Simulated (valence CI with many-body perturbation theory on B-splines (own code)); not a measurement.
Results of a calculation; reference values are marked as such.
## Sensitivity of CI+MBPT for Sg92+

Method: configuration interaction combined with many-body perturbation theory (CI+MBPT): four valence electrons over a frozen Dirac-Fock core [Ne], a basis of 6 s, 6 p, 5 d, 3 f, 1 g functions for each j, with the one-electron correlation potential Σ1, the two-electron term Σ2, the three-electron term Σ3, Breit, model QED; selected CI, second order for the rest, scaled by the run's own slope (own B-spline code, finite nucleus).

The last digits are not significant, and no measured levels were compared; by estimate large intervals hold to a few tenths of a per cent, small ones and those within an open d or f shell to about a per cent.

The reference run has the lowest level (3s^2 3p1/2^2) J=0 and an ionisation energy of 16590.1 eV. Its largest variational space holds 10000 state functions.

Levels are named by their leading jj configuration (3d3/2^4 stands for four electrons in 3d with j = 3/2), which in mixed levels can hold well under half, so a name can repeat and another be missing.

```
                 Level  Reference (× 10³ cm⁻¹)  Shift (cm⁻¹)
(3s^2 3p1/2 3p3/2) J=1                   17613          -311
(3s^2 3p1/2 3p3/2) J=2                   17715          -311
(3s 3p1/2^2 3p3/2) J=2                   20122          -127
(3s 3p1/2^2 3p3/2) J=1                   20384          -160
(3s^2 3p1/2 3d3/2) J=2                   20418          -233
(3s^2 3p1/2 3d3/2) J=1                   21124          -202
(3s 3p1/2^2 3d3/2) J=1                   22995           -49
(3s 3p1/2^2 3d3/2) J=2                   23099           -49
(3s^2 3p1/2 3d5/2) J=2                   24101          -352
(3s^2 3p1/2 3d5/2) J=3                   24137          -354
(3s 3p1/2^2 3d5/2) J=3                   26620          -165
(3s 3p1/2^2 3d5/2) J=2                   26815          -165
```

The ionisation energy moves by -0.12 eV.

(1) Which of these changes was made?
A. Davidson tolerance 2e-05 → 0.03
B. Breit term on → off
C. Breit term on → off; QED terms on → off
D. shift of the energy in Σ1 (hartree) 0 → -76.8

## Answers

(1) D. shift of the energy in Σ1 (hartree) 0 → -76.8.

Time and hardware: 4 timed runs behind this needed 10 to 12 s of wall time each, on one thread of Arm Neoverse V1. The hosts were shared, so the times are rough.
